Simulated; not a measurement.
C2H10N2OZr, closed shell: a nudged elastic band.

Input (in.yaml):

```yaml
crystal:
  periodic: [false, false, false]
  atoms:
    - {symbol: Zr, position_ang: [-0.190067, 0.169660, -0.460309]}
    - {symbol: C, position_ang: [0.074863, 2.168880, 0.530016]}
    - {symbol: O, position_ang: [0.095391, -1.154361, 0.898897]}
    - {symbol: C, position_ang: [0.554206, -2.138136, 1.764712]}
    - {symbol: H, position_ang: [0.899444, -1.693408, 2.704384]}
    - {symbol: N, position_ang: [1.194032, 0.126792, -1.965958]}
    - {symbol: N, position_ang: [-2.075529, 0.090527, -1.234102]}
    - {symbol: H, position_ang: [-0.569905, 2.265940, 1.411445]}
    - {symbol: H, position_ang: [-0.168783, 2.993607, -0.150265]}
    - {symbol: H, position_ang: [1.109331, 2.321924, 0.860818]}
    - {symbol: H, position_ang: [-0.247321, -2.847561, 1.997483]}
    - {symbol: H, position_ang: [1.386778, -2.696130, 1.321450]}
    - {symbol: H, position_ang: [1.003844, 0.110514, -2.958589]}
    - {symbol: H, position_ang: [2.194837, 0.054243, -1.837653]}
    - {symbol: H, position_ang: [-2.800665, -0.590743, -1.058621]}
    - {symbol: H, position_ang: [-2.460456, 0.818252, -1.823709]}
basis:
  gaussian: {orbitals: def2-SVP}
hamiltonian: {xc: pbe0, dispersion: d4}
neb:
  images: 5
  climbing: true
  max_iterations: 40
  initial_path: idpp
  final_atoms:
    - {symbol: Zr, position_ang: [-0.094426, -0.559020, -0.560741]}
    - {symbol: C, position_ang: [0.153919, 1.747069, 1.031424]}
    - {symbol: O, position_ang: [0.011037, -2.451511, -0.203398]}
    - {symbol: C, position_ang: [0.274850, -1.916278, 1.092013]}
    - {symbol: H, position_ang: [0.105733, 0.705943, 1.405469]}
    - {symbol: N, position_ang: [1.507368, 0.047728, -1.709810]}
    - {symbol: N, position_ang: [-2.044269, -0.007096, -0.922292]}
    - {symbol: H, position_ang: [0.704961, 2.291791, 1.796961]}
    - {symbol: H, position_ang: [-0.848218, 2.154535, 0.921701]}
    - {symbol: H, position_ang: [0.725816, 1.841681, 0.102454]}
    - {symbol: H, position_ang: [-0.489179, -2.195144, 1.822579]}
    - {symbol: H, position_ang: [1.278212, -2.163471, 1.449196]}
    - {symbol: H, position_ang: [1.600086, 0.825416, -2.349292]}
    - {symbol: H, position_ang: [2.349306, -0.510403, -1.779720]}
    - {symbol: H, position_ang: [-2.823774, -0.604867, -0.677945]}
    - {symbol: H, position_ang: [-2.411421, 0.793626, -1.418601]}
```

Launched with

```bash
dft run in.yaml --threads 2 --pin off --events-out ev --progress --plain --max-ram 32768MiB --backend cpu
```

What the program printed:

```
Functional definition: PBE0
  name "PBE0"
  cite "Adamo & Barone, J. Chem. Phys. 110, 6158 (1999) doi:10.1063/1.478522"
  cite "Perdew, Burke & Ernzerhof, Phys. Rev. Lett. 77, 3865 (1996) doi:10.1103/PhysRevLett.77.3865"
  parent pbe
  parameter a = 0.25
  parameter kappa = 0.804
  parameter beta = 0.06672455060314922
  exchange = (1 - a)*pbe_x(kappa = kappa, mu = beta*pi^2/3) + a*exact_x
  correlation = pbe_c(beta = beta)
1691 factors; integrals over basis functions are off by at most 5.1e-4 eV
mean field evaluation 1: about -8513.6358 eV, gradient 9.8e1 eV
mean field evaluation 2: about -8465.8266 eV, gradient 1.7e2 eV
mean field evaluation 4: about -8533.7293 eV, gradient 8.4e0 eV
mean field evaluation 8: about -8533.9269 eV, gradient 3.7e-1 eV
mean field evaluation 16: about -8533.9273 eV, gradient 3.2e-5 eV
mean field -8533.92727575 eV, -313.6160428800 hartree, gradient 3.3e-5 eV, S^2 0.000000; 0 other end points of the search recorded, 0 dependent functions left out
the calculation of the forces begins
reference -8533.92735188 eV, -313.6160456778 hartree; 28, 28 occupied and 123, 123 virtual orbitals, 1691 factors
1691 factors; integrals over basis functions are off by at most 1.2e-3 eV
mean field evaluation 32: about -8532.6857 eV, gradient 1.7e-3 eV
mean field -8532.68567133 eV, -313.5704147591 hartree, gradient 7.7e-5 eV, S^2 0.000000; 0 other end points of the search recorded, 0 dependent functions left out
the calculation of the forces begins
reference -8532.68574197 eV, -313.5704173553 hartree; 28, 28 occupied and 123, 123 virtual orbitals, 1691 factors
WARN: NEB end point (image 0): max|allowed force component| = 4.094e-1 eV/Å (the criterion of neb.relax_end_points is 1.000e-2). That is over neb.f_tol: it is no minimum, so the barrier can be far off. Relax it first
WARN: NEB end point (image 6): max|allowed force component| = 4.134e-1 eV/Å (the criterion of neb.relax_end_points is 1.000e-2). That is over neb.f_tol: it is no minimum, so the barrier can be far off. Relax it first
1691 factors; integrals over basis functions are off by at most 6.9e-4 eV
mean field -8533.05607028 eV, -313.5840266695 hartree, gradient 3.0e-5 eV, S^2 0.000000; 0 other end points of the search recorded, 0 dependent functions left out
the calculation of the forces begins
reference -8533.05614522 eV, -313.5840294237 hartree; 28, 28 occupied and 123, 123 virtual orbitals, 1691 factors
1691 factors; integrals over basis functions are off by at most 8.8e-4 eV
mean field evaluation 64: about -8531.5648 eV, gradient 7.6e-1 eV
mean field -8531.56613010 eV, -313.5292723781 hartree, gradient 5.4e-5 eV, S^2 0.000000; 0 other end points of the search recorded, 0 dependent functions left out
the calculation of the forces begins
reference -8531.56620409 eV, -313.5292750969 hartree; 28, 28 occupied and 123, 123 virtual orbitals, 1691 factors
1691 factors; integrals over basis functions are off by at most 4.7e-4 eV
mean field -8530.20772165 eV, -313.4793517883 hartree, gradient 4.4e-5 eV, S^2 0.000000; 0 other end points of the search recorded, 0 dependent functions left out
the calculation of the forces begins
reference -8530.20779387 eV, -313.4793544421 hartree; 28, 28 occupied and 123, 123 virtual orbitals, 1691 factors
1691 factors; integrals over basis functions are off by at most 5.9e-4 eV
mean field evaluation 96: about -8438.6118 eV, gradient 2.0e2 eV
mean field -8529.42785269 eV, -313.4506921326 hartree, gradient 3.2e-5 eV, S^2 0.000000; 0 other end points of the search recorded, 0 dependent functions left out
the calculation of the forces begins
reference -8529.42792342 eV, -313.4506947317 hartree; 28, 28 occupied and 123, 123 virtual orbitals, 1691 factors
1691 factors; integrals over basis functions are off by at most 9.4e-4 eV
mean field evaluation 128: about -8530.5771 eV, gradient 3.6e-3 eV
mean field -8530.57710771 eV, -313.4929264756 hartree, gradient 4.7e-5 eV, S^2 0.000000; 0 other end points of the search recorded, 0 dependent functions left out
the calculation of the forces begins
reference -8530.57717765 eV, -313.4929290458 hartree; 28, 28 occupied and 123, 123 virtual orbitals, 1691 factors
NEB iter   1: max|band force component| = 3.429e0 eV/Å  barrier→ = 4.4609 eV  barrier← = 3.2427 eV  Δτ_max = 0.2000 Å  (211 SCF iters)
NEB iter   2: max|band force component| = 2.731e0 eV/Å  barrier→ = 3.2789 eV  barrier← = 2.0607 eV  Δτ_max = 0.2000 Å  (181 SCF iters)
NEB iter   3: max|band force component| = 7.421e0 eV/Å  barrier→ = 2.3287 eV  barrier← = 1.1105 eV  Δτ_max = 0.0997 Å  (165 SCF iters)
NEB iter   4: max|band force component| = 2.154e0 eV/Å  barrier→ = 2.0186 eV  barrier← = 0.8004 eV  Δτ_max = 0.1987 Å  (159 SCF iters)
NEB iter   5: max|band force component| = 1.342e0 eV/Å  barrier→ = 1.4959 eV  barrier← = 0.2777 eV  Δτ_max = 0.2000 Å  (160 SCF iters)
NEB iter   6: max|band force component| = 9.526e-1 eV/Å  barrier→ = 1.2912 eV  barrier← = 0.0730 eV  Δτ_max = 0.1044 Å  (155 SCF iters)
NEB iter   7: max|band force component| = 2.858e-1 eV/Å  barrier→ = 1.2510 eV  barrier← = 0.0328 eV  CI = image 5  Δτ_max = 0.2000 Å  (162 SCF iters)
NEB iter   8: max|band force component| = 8.171e-1 eV/Å  barrier→ = 1.3950 eV  barrier← = 0.1768 eV  CI = image 5  Δτ_max = 0.1001 Å  (156 SCF iters)
NEB iter   9: max|band force component| = 4.951e-1 eV/Å  barrier→ = 1.4286 eV  barrier← = 0.2104 eV  CI = image 5  Δτ_max = 0.2000 Å  (156 SCF iters)
NEB iter  10: max|band force component| = 5.220e-1 eV/Å  barrier→ = 1.5000 eV  barrier← = 0.2818 eV  CI = image 5  Δτ_max = 0.2000 Å  (157 SCF iters)
NEB iter  11: max|band force component| = 5.986e-1 eV/Å  barrier→ = 1.5715 eV  barrier← = 0.3533 eV  CI = image 5  Δτ_max = 0.2000 Å  (157 SCF iters)
NEB iter  12: max|band force component| = 7.875e-1 eV/Å  barrier→ = 1.6338 eV  barrier← = 0.4156 eV  CI = image 5  Δτ_max = 0.1989 Å  (155 SCF iters)
NEB iter  13: max|band force component| = 1.066e0 eV/Å  barrier→ = 1.6418 eV  barrier← = 0.4236 eV  CI = image 5  Δτ_max = 0.1994 Å  (154 SCF iters)
NEB iter  14: max|band force component| = 1.167e0 eV/Å  barrier→ = 1.6381 eV  barrier← = 0.4199 eV  CI = image 5  Δτ_max = 0.2000 Å  (156 SCF iters)
NEB iter  15: max|band force component| = 1.196e0 eV/Å  barrier→ = 1.6141 eV  barrier← = 0.3959 eV  CI = image 5  Δτ_max = 0.2000 Å  (160 SCF iters)
NEB iter  16: max|band force component| = 1.051e0 eV/Å  barrier→ = 1.5813 eV  barrier← = 0.3631 eV  CI = image 5  Δτ_max = 0.2000 Å  (157 SCF iters)
NEB iter  17: max|band force component| = 1.016e0 eV/Å  barrier→ = 1.5476 eV  barrier← = 0.3294 eV  CI = image 5  Δτ_max = 0.1994 Å  (157 SCF iters)
NEB iter  18: max|band force component| = 1.155e0 eV/Å  barrier→ = 1.5159 eV  barrier← = 0.2977 eV  CI = image 5  Δτ_max = 0.1990 Å  (157 SCF iters)
NEB iter  19: max|band force component| = 1.318e0 eV/Å  barrier→ = 1.5088 eV  barrier← = 0.2906 eV  CI = image 5  Δτ_max = 0.1974 Å  (154 SCF iters)
NEB iter  20: max|band force component| = 1.848e0 eV/Å  barrier→ = 1.6464 eV  barrier← = 0.4282 eV  CI = image 5  Δτ_max = 0.0998 Å  (154 SCF iters)
NEB iter  21: max|band force component| = 1.753e0 eV/Å  barrier→ = 1.5878 eV  barrier← = 0.3696 eV  CI = image 5  Δτ_max = 0.1987 Å  (161 SCF iters)
NEB iter  22: max|band force component| = 1.709e0 eV/Å  barrier→ = 1.5913 eV  barrier← = 0.3731 eV  CI = image 5  Δτ_max = 0.1956 Å  (154 SCF iters)
NEB iter  23: max|band force component| = 2.485e0 eV/Å  barrier→ = 1.7729 eV  barrier← = 0.5547 eV  CI = image 5  Δτ_max = 0.1979 Å  (159 SCF iters)
NEB iter  24: max|band force component| = 2.632e0 eV/Å  barrier→ = 1.7286 eV  barrier← = 0.5104 eV  CI = image 5  Δτ_max = 0.1939 Å  (155 SCF iters)
NEB iter  25: max|band force component| = 2.789e0 eV/Å  barrier→ = 1.6380 eV  barrier← = 0.4198 eV  CI = image 5  Δτ_max = 0.2000 Å  (157 SCF iters)
NEB iter  26: max|band force component| = 2.153e0 eV/Å  barrier→ = 1.4792 eV  barrier← = 0.2610 eV  CI = image 5  Δτ_max = 0.1972 Å  (157 SCF iters)
NEB iter  27: max|band force component| = 8.505e0 eV/Å  barrier→ = 1.4563 eV  barrier← = 0.2381 eV  CI = image 4  Δτ_max = 0.2000 Å  (159 SCF iters)
NEB iter  28: max|band force component| = 2.840e0 eV/Å  barrier→ = 1.6976 eV  barrier← = 0.4794 eV  CI = image 5  Δτ_max = 0.2000 Å  (157 SCF iters)
NEB iter  29: max|band force component| = 5.938e0 eV/Å  barrier→ = 1.7200 eV  barrier← = 0.5018 eV  CI = image 4  Δτ_max = 0.2000 Å  (158 SCF iters)
NEB iter  30: max|band force component| = 2.598e0 eV/Å  barrier→ = 1.5522 eV  barrier← = 0.3340 eV  CI = image 4  Δτ_max = 0.2000 Å  (158 SCF iters)
NEB iter  31: max|band force component| = 9.170e-1 eV/Å  barrier→ = 1.4731 eV  barrier← = 0.2549 eV  CI = image 4  Δτ_max = 0.2000 Å  (146 SCF iters)
NEB iter  32: max|band force component| = 8.776e-1 eV/Å  barrier→ = 1.5081 eV  barrier← = 0.2899 eV  CI = image 4  Δτ_max = 0.1992 Å  (156 SCF iters)
NEB iter  33: max|band force component| = 7.209e-1 eV/Å  barrier→ = 1.6354 eV  barrier← = 0.4172 eV  CI = image 4  Δτ_max = 0.1989 Å  (157 SCF iters)
NEB iter  34: max|band force component| = 4.312e-1 eV/Å  barrier→ = 1.7319 eV  barrier← = 0.5137 eV  CI = image 4  Δτ_max = 0.1661 Å  (156 SCF iters)
NEB iter  35: max|band force component| = 3.265e-1 eV/Å  barrier→ = 1.7155 eV  barrier← = 0.4973 eV  CI = image 4  Δτ_max = 0.1607 Å  (158 SCF iters)
NEB iter  36: max|band force component| = 2.123e-1 eV/Å  barrier→ = 1.7086 eV  barrier← = 0.4904 eV  CI = image 4  Δτ_max = 0.1436 Å  (163 SCF iters)
NEB iter  37: max|band force component| = 1.369e-1 eV/Å  barrier→ = 1.7009 eV  barrier← = 0.4827 eV  CI = image 4  Δτ_max = 0.1117 Å  (160 SCF iters)
NEB iter  38: max|band force component| = 9.156e-2 eV/Å  barrier→ = 1.6965 eV  barrier← = 0.4783 eV  CI = image 4  Δτ_max = 0.1185 Å  (158 SCF iters)
NEB iter  39: max|band force component| = 6.568e-2 eV/Å  barrier→ = 1.6938 eV  barrier← = 0.4756 eV  CI = image 4  Δτ_max = 0.0994 Å  (160 SCF iters)
NEB iter  40: max|band force component| = 5.795e-2 eV/Å  barrier→ = 1.6925 eV  barrier← = 0.4743 eV  CI = image 4  Δτ_max = 0.0980 Å  (160 SCF iters)
Error: NEB band did not converge after 40 iterations: max|band force component| = 5.79e-2 eV/Å (threshold 5.0e-2); raise `neb.max_iterations` in a new run, which can start from the last band evaluated (`neb.initial_path`, with `crystal.atoms` and `neb.final_atoms` set to its first and last images), add images, or start from endpoints closer to local minima. Where this run's directory can be resumed (`checkpoint.write`), a resume goes on for up to `neb.max_iterations` more; to start a new run from the last band, take its images' positions from the `neb_iteration` event of iteration 40 (`data.images[].positions_ang`), in the event stream of the run that computed that iteration (not this run's, if it was resumed behind it). With `checkpoint.write`, `steps/00-neb/state/checkpoint.json` in the run directory holds the last saved band, under `neb.evaluated.images[].positions_ang` (a band under a hybrid functional on support functions is neither saved nor resumed: `neb.initial_path` says where its path is): check the last entry of `neb.iterations` there, which is earlier than 40 if that iteration was not saved or its write failed. If the band's step has no `state` directory and holds `state.next`, a write was cut short, and the file is under `state.next` instead (behind a loss of power it can be under `state.prev`)
a run's events are kept only if it was started with --events-out <file>, and are in that file

[the SCF lines of later steps are left out]
```

Time: 19 min of wall clock on 2 CPU threads; the host was shared. Peak host memory: 0.86 GiB.


The run did not converge within its limit.